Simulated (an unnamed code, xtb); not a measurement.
Ranking isomers of C5H7FNO+

5 gas-phase structures of C5H7FNO+, from a drawn sample of its isomers (lower ones may exist). Each was relaxed with GFN2-xTB; where two conformers were screened, the lower at r2SCAN-D4/def2-SVP is listed:

A. `Cc1coc(F)[n+]1C`, a singlet
B. `Cc1c(F)oc[n+]1C`, a singlet
C. `CC[n+]1cocc1F`, a singlet
D. `C[n+]1cocc1CF`, a singlet
E. `FCC[n+]1ccoc1`, a singlet

Question: Which do you expect lowest at r2SCAN-D4/def2-SVP, and how would the others follow?

Answer: Calculated order at r2SCAN-D4/def2-SVP: A (0.000), B (0.065), D (0.247), E (0.292), C (0.455) eV.

Energies above the lowest of each column, in eV; the last columns are at B3LYP/def2-SVP geometries (a dash: not run or not comparable):

```csv
structure,GFN2-xTB,HF/STO-3G,r2SCAN-D4/def2-SVP,B3LYP/def2-SVP,CCSD(T)/def2-SVP + ΔMP2/def2-TZVPP
A,0.000,0.000,0.000,0.000,0.000
B,0.053,0.140,0.065,0.067,0.068
D,0.083,0.528,0.247,0.168,0.061
E,0.150,0.621,0.292,0.188,0.069
C,0.351,0.443,0.455,0.401,–
```

Every level run on A puts it lowest or level with the lowest. CCSD(T)/def2-SVP + ΔMP2/def2-TZVPP orders those it was run on as A (0.000), D (0.061), B (0.068), E (0.069) eV. Less than 1 kcal/mol parts D and B; B and E, so the order within those pairs means little. Some further structures that were screened fall inside this span and aren't listed. Flexible structures stand in one conformer each, not always the lowest. Frequencies (GFN2-xTB) were run for A, B, D, E alone. ΔMP2 is the change of the MP2 energy from the smaller to the larger basis.

Over these structures GFN2-xTB departs from r2SCAN-D4/def2-SVP by 0.063 eV on average once a common shift is removed. The r2SCAN-D4/def2-SVP energy: about 1.9 s on a shared host (unnamed code).

Hardware for the timed runs behind this: 4 threads of Arm Neoverse V1. The machines were shared, and the unnamed code was a development build.
